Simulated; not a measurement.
The numbers below are computed, except where a source is named.
Species: Rb28+. Configuration: [He] 2s2 2p4 3p1 (not the ground configuration). Code: a radial shooting solver on a logarithmic mesh with Libxc functionals. Model: scalar-relativistic Kohn-Sham, PBE, spin-polarised, spherical densities, finite nucleus; open shells are filled with parallel spins first (spin-orbit coupling, left out, can overturn this in heavy ions); Fermi nuclear charge, rms radius 4.2036 fm.

Unscreened Slater integrals over Kohn-Sham orbitals (eV). They are taken over the spin-up orbitals.

F0(3p,3p): 61.953
F2(3p,3p): 31.160
F0(3p,2p): 81.707
F2(3p,2p): 21.216
G0(3p,2p): 8.4010
G2(3p,2p): 9.3235
F0(3p,2s): 79.063
G1(3p,2s): 6.7284
F0(3p,1s): 94.384
G1(3p,1s): 10.122
F0(2p,2p): 167.46
F2(2p,2p): 79.909
F0(2p,2s): 152.78
G1(2p,2s): 86.383
F0(2p,1s): 227.07
G1(2p,1s): 42.654
F0(2s,2s): 143.56
F0(2s,1s): 201.49
G0(2s,1s): 19.844
F0(1s,1s): 636.74

Derived for the open shells (J is the average intra-shell exchange parameter used in DFT+U). 2p: J = F2/5 = 15.98 eV. 3p: J = F2/5 = 6.232 eV.

The run behind this took 0.12 s on one thread (processor not recorded).
